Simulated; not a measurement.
The numbers below are computed, except where a source is named.
Problem. Excited configurations of Es III: one electron is placed in a higher orbital outside [Rn] 5f10. The ground configuration is [Rn] 5f11. Level of theory: Dirac Kohn-Sham, PBEsol, spin-unpolarised, spherical densities, finite nucleus; open shells fill j = l - 1/2 first; Fermi nuclear charge, rms radius 5.85 fm (estimated from 0.836 A^(1/3) + 0.57 fm) (a radial shooting solver on a logarithmic mesh with Libxc functionals). Excitation = E - E(ground); binding = E(ion) - E, where the ion is the core of charge +3; n* = 3/sqrt(2 binding) in atomic units, and the quantum defect is n - n*.

| outer orbital | excitation (eV) | binding (eV) | n* | quantum defect | eigenvalue (eV) | <r> (bohr) |
|---|---|---|---|---|---|---|
| 6d3/2 | 5.698 | 19.406 | 2.512 | 3.488 | -14.964 | 2.462 |
| 7s1/2 | 4.480 | 20.625 | 2.437 | 4.563 | -17.295 | 3.139 |
| 7d3/2 | 15.787 | 9.317 | 3.625 | 3.375 | -7.764 | 5.847 |
| 7f5/2 | 19.922 | 5.183 | 4.861 | 2.139 | -4.285 | 10.06 |

Estimate the row for 7p1/2.

Solution. excitation (eV) 9.109; binding (eV) 15.996; n* 2.767; quantum defect 4.233; eigenvalue (eV) -13.273; <r> (bohr) 3.699. The Delta-SCF ionisation energy is 25.105 eV (NIST Atomic Spectra Database: 22.7 eV, semi-empirical). Self-interaction in the functional shifts the binding energies and quantum defects, so they are the method's values and not measured ones. Spin polarisation and multiplet splitting are left out, so open shells lie too high by an amount that depends on their filling.

Beside tabulated values, note that spin-unpolarised runs miss the spin-polarisation part of the exchange energy of open shells.

Timing: 7 timed runs behind this took 0.27 to 0.32 s of wall time each (median 0.3 s), on one thread (processor not recorded).
